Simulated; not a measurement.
**Worked example: C4H7F + C2H9NSi → C4H9N + C2H7FSi**

Species: C4H7F `FC1CCC1`, singlet; C2H9NSi `CC[SiH2]N`, singlet; C4H9N (cyclobutylamine) `NC1CCC1`, singlet; C2H7FSi `CC[SiH2]F`, singlet. The partners trade F for NH2: C–F and Si–NH2 bonds give way to C–NH2 and Si–F.

Shapes, held fixed at every level: PBE0-D4/def2-TZVP. Flexible molecules stand in one conformer, not always the lowest. Programs: an electronic-structure code. The zero-point and thermal change to 298 K, harmonic and unscaled (PBE0-D4/def2-TZVP), is +3.5 kJ/mol.

At CCSD(T)/CBS estimate; 1 Eh = 2625.50 kJ/mol:

| species | energy (Eh) |
| --- | --- |
| C4H7F | -256.187082 |
| C2H9NSi | -425.338987 |
| C4H9N | -212.300461 |
| C2H7FSi | -469.260029 |

Task: Work out ΔH(298 K) of the reaction at this level.

Result: 
1. Products less reactants: (-212.300461) + (-469.260029) − [(-256.187082) + (-425.338987)] = -0.034421 Eh = -90.4 kJ/mol.
2. With the thermal change: -90.4 + (+3.5) = -86.9 kJ/mol.

Other levels give -84.8 (CCSD(T)/def2-SVP) to -76.2 kJ/mol (PBE-D4/def2-TZVPP). No measured value is set beside it here. The CBS estimate extrapolates MP2 from def2-TZVPP and def2-QZVPP and adds CCSD(T) − MP2 in the triple-zeta set, cores frozen.

Cost: 28 of the runs behind this (inputs of 11 to 14 atoms) took 2 s to 3.1 min of wall time each (median 3.7 s), on 2 to 4 threads of AMD EPYC 7R13 or Arm Neoverse V1 (where recorded), plus one NVIDIA H100 GPU for one of the runs. Some hosts and some GPUs were shared, so the times are rough. The program was a development build.
